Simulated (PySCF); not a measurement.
A GIAO shielding run with PySCF 2.14.0 with density-fitted response routines (density fitting, non-relativistic, gas phase) on SMILES CS[Si@@H](F)C[C@@H](C)[SiH3], C4H13FSSi2:

```
$ OMP_NUM_THREADS=1 python probes_run.py task.json out

{"job": {"kind": "nmr", "xc": "PBE0", "basis": "pcSseg-1"}, "charge": 0, "multiplicity": 1}
C      3.878393     0.581379    -0.269127
S      2.105417     0.854576    -0.577876
Si     1.279748    -0.652598     0.700022
F      2.135074    -0.620016     2.077287
C     -0.512646    -0.201314     1.093167
C     -1.339446     0.234722    -0.120437
C     -1.484740    -0.916191    -1.109812
Si    -3.042899     0.909359     0.422881
H      4.169535    -0.391949    -0.650440
H      4.075135     0.648231     0.795281
H      4.410961     1.364221    -0.798289
H      1.581553    -1.983274     0.196447
H     -0.998913    -1.051836     1.574563
H     -0.502492     0.604808     1.831829
H     -0.790656     1.038053    -0.625274
H     -1.969525    -1.769195    -0.637644
H     -0.509637    -1.238293    -1.474722
H     -2.082414    -0.614672    -1.967056
H     -3.757109    -0.139504     1.156241
H     -3.811324     1.295377    -0.761097
H     -2.842934     2.065058     1.298289
```

Hardware: 1 thread of an Intel Xeon, shared host. The job also computes population analyses, field gradients.

Q: How large is the calculation?

A: 90 electrons, 222 basis functions and 1222 auxiliary functions.

Q: How long does it take, and how much memory does it need?

A: 2 min of wall time, with 12 SCF cycles and 4 response iterations; peak memory 0.95 GiB. Times on a shared host scatter by some tens of per cent.
